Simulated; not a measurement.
Problem. The thorium ion Th+, 89 electrons, occupied as [Rn] 5f1 6d1 7f1 (not the ground configuration). Calculated with a radial shooting solver on a logarithmic mesh with Libxc functionals: Dirac Kohn-Sham, PBE, spin-unpolarised, spherical densities, finite nucleus; open shells fill j = l - 1/2 first; Fermi nuclear charge, rms radius 5.7848 fm. Some entries of the table are withheld. Estimate them.

orbital  occ.  eigenvalue (eV)  <r^2> (bohr^2)  <1/r> (bohr^-1)
1s1/2       2        -109670.5       0.0002787            117.8
2s1/2       2              (1)        0.004121            29.65
2p1/2       2        -19599.18        0.002849            29.63
2p3/2       4        -16166.57        0.004017            22.22
3s1/2       2        -5096.230         0.02664            10.82
3p1/2       2        -4764.184         0.02397            10.73
3p3/2       4        -3978.027         0.03013            8.776
3d3/2       4        -3441.177         0.02268            8.678
3d5/2       6        -3279.808         0.02432            8.275
4s1/2       2        -1285.176          0.1243            4.631
4p1/2       2        -1135.830          0.1243            4.524
4p3/2       4        -933.2488          0.1525            3.850
4d3/2       4        -692.3212          0.1530            3.667
4d5/2       6        -654.8403          0.1621            3.526
4f5/2       6        -338.8349          0.1589            3.248
4f7/2       8        -329.2814          0.1635            3.195
5s1/2       2              (2)          0.5459            2.033
5p1/2       2        -230.3419          0.5975            1.922
5p3/2       4        -184.0465          0.7344            1.675
5d3/2       4        -100.5591          0.9558            1.448
5d5/2       6         -93.7823           1.017            1.396
6s1/2       2         -53.1183           2.701           0.8519
6p1/2       2         -37.0528           3.409           0.7518
6p3/2       4         -29.5669           4.344           0.6534
6d3/2       1         -11.7401           9.281           0.4455
5f5/2       1         -11.4309           3.392           0.8185
6d5/2       0         -11.1568           9.997           0.4281
5f7/2       0         -10.8375           3.612           0.7958
7f5/2       1          -1.7966           251.1          0.09212
7f7/2       0          -1.7862           251.9          0.09283

Solution. 
(1) 2s1/2 eigenvalue (eV): -20321.10
(2) 5s1/2 eigenvalue (eV): -287.2661

The calculation behind this took 0.31 s of wall time on one thread (processor not recorded).
